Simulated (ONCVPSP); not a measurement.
**Building the ONCV potential for Md (PBE, scalar-relativistic).**

- Element: mendelevium (Md)
- Generator: ONCVPSP 4.0.1
- Type: optimised norm-conserving Vanderbilt (ONCV)
- Functional: PBE
- Relativity: scalar-relativistic
- Frozen core: [Xe] 4f14 5d10
- Valence charge: 23
- Reference configuration: 5f13 6s2 6p6 6d1 7s1
- Partial waves: 6s+7s: rc 1.65 bohr, ncon 3, nbas 7, qcut 5.7 1/bohr, 2 projectors; 6p: rc 2.60 bohr, ncon 4, nbas 8, qcut 4.6 1/bohr, 2 projectors, debl 3.9 Ha; 6d: rc 3.90 bohr, ncon 4, nbas 9, qcut 3.5 1/bohr, 2 projectors, debl 1.4 Ha; 5f: rc 1.20 bohr, ncon 3, nbas 7, qcut 11.6 1/bohr, 3 projectors, debl 2.6 Ha
- Local potential: polynomial inside 0.75 bohr (lpopt 5, dvloc0 0 Ha)
- Core correction: polynomial model core, fcfact 0.65

All-electron outer shells of the reference configuration (PBE, scalar-relativistic, ld1.x):

```csv
shell,level (eV),outermost node (bohr),outermost maximum (bohr)
5d,-141.80,0.37,0.67
6s,-62.28,0.65,1.12
6p,-25.55,0.75,1.38
5f,-5.67,0.36,0.81
7s,-4.39,1.47,3.15
6d,-0.68,0.89,2.45
```

(1) Estimate the cutoffs (Ha) at which the residual kinetic energy of the hardest occupied pseudo-wave falls to 1 and 0.1 mHa per electron.

(2) Does the potential have ghost states?

(3) Which valence shell sets the plane-wave cutoff?

Answers

(1) 62 Ha and 89 Ha.

(2) Ghosts flagged at negative energy: s at -816.8 eV, p at -355.2 eV, d at -226.6 eV; GHOST(+) flagged for s at 88.7 eV. A true bound ghost makes a file unfit for plane-wave use.

(3) 5f: 62 Ha for 1 mHa per electron, against 15 Ha for 6s.

Its largest configuration-test error is +7.6 meV (5f13 6s2 6p6 6d0 7s1). 2 of 4 tests not solved or not reliable.

The ONCVPSP run behind this took 7.3 s on one thread (processor not recorded).
